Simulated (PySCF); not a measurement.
Ga(Cl)2(NHMe) (CH4Cl2GaN), SMILES C[NH][Ga]([Cl])[Cl]. Atoms are numbered in the order given.

```xyz
9

Ga     0.0741     0.1188     0.0000
Cl     0.6772     2.1791     0.0000
Cl    -2.0165    -0.3826     0.0000
N      1.2990    -1.2023     0.0000
C      1.0385    -2.6308     0.0000
H      2.2817    -0.9471     0.0000
H      1.4559    -3.1318    -0.8928
H      1.4559    -3.1318     0.8928
H     -0.0466    -2.8133     0.0000
```
Charge 0, spin multiplicity 1.

Coordinates come from a B3LYP-D3(BJ)/def2-SVP optimisation. The structure was generated by enumeration; whether it is a known compound was not checked. One conformer was computed; it need not be the lowest.

Computed with PBE0/def2-TZVP (PySCF).

ESP charges are fitted to the potential on shells at 1.4 to 2.0 van der Waals radii. Atomic charges (e):

| atom | ESP fit | Löwdin | IAO | Mulliken | meta-Löwdin |
|---|---|---|---|---|---|
| Ga1 | 0.54 | -0.38 | 0.84 | ___ | 0.72 |
| Cl2 | -0.23 | 0.18 | -0.30 | ___ | -0.28 |
| Cl3 | -0.21 | 0.18 | -0.31 | ___ | -0.29 |
| N4 | -0.53 | -0.14 | -0.63 | -0.40 | -0.51 |
| C5 | -0.03 | -0.36 | -0.30 | -0.28 | -0.22 |
| H6 | 0.29 | 0.18 | 0.27 | 0.23 | 0.24 |
| H7 | 0.05 | 0.11 | 0.14 | ___ | 0.11 |
| H8 | 0.05 | 0.11 | 0.14 | ___ | 0.11 |
| H9 | 0.06 | 0.12 | 0.15 | ___ | 0.12 |

Q: What belongs in the gaps? (The exact figures need the calculation; the answer reports its results.)

A: 
- Ga1, Mulliken: 0.60
- Cl2, Mulliken: -0.27
- Cl3, Mulliken: -0.28
- H7, Mulliken: 0.13
- H8, Mulliken: 0.13
- H9, Mulliken: 0.14
